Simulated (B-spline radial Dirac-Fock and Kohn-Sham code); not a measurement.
Pa 5p1/2: cross section and angular parameters

System: neutral protactinium, configuration [Rn] 5f2 6d1 7s2; threshold 232.0 eV (tabulated edge). These are calculated numbers from a B-spline atomic structure program; the model is Dirac-Hartree-Slater photoionisation with a Latter tail; cross sections with all multipoles, angular parameters from the dipole term and its interference with E2.

| hν (eV) | σ (kb) | β | γ | δ |
| --- | --- | --- | --- | --- |
| 280 | 85.7 | 1.054 | 0.612 | -0.042 |
| 331 | 54.2 | 0.402 | 0.367 | -0.004 |
| 348 | 48.0 | 0.256 | 0.269 | 0.011 |
| 430 | 31.7 | -0.055 | -0.017 | 0.056 |
| 451 | 29.4 | -0.058 | -0.039 | 0.062 |
| 561 | 22.5 | 0.145 | 0.032 | 0.067 |
| 760 | 17.0 | 0.647 | 0.334 | 0.044 |
| 800 | 16.2 | 0.728 | 0.382 | 0.039 |
| 923 | 14.2 | 0.934 | 0.490 | 0.026 |
| 946 | 13.9 | 0.966 | 0.504 | 0.024 |
| 1300 | ? | ? | ? | ? |
| 1500 | 8.91 | 1.411 | 0.569 | -0.001 |
| 1730 | 7.56 | 1.496 | 0.520 | -0.005 |
| 2000 | 6.34 | 1.564 | 0.450 | -0.008 |
| 5750 | 1.33 | 1.718 | -0.002 | -0.011 |
| 7920 | 0.752 | 1.696 | 0.089 | -0.010 |
| 9251.7 | 0.560 | 1.679 | 0.188 | -0.009 |
| 9490 | 0.533 | 1.675 | 0.208 | -0.009 |
| 12000 | 0.334 | 1.640 | 0.431 | -0.004 |
| 15000 | 0.209 | 1.601 | 0.708 | 0.003 |

Question: Give the values at 1300 eV.

Answer: σ = 10.4 kb, β = 1.303, γ = 0.588, δ = 0.005.
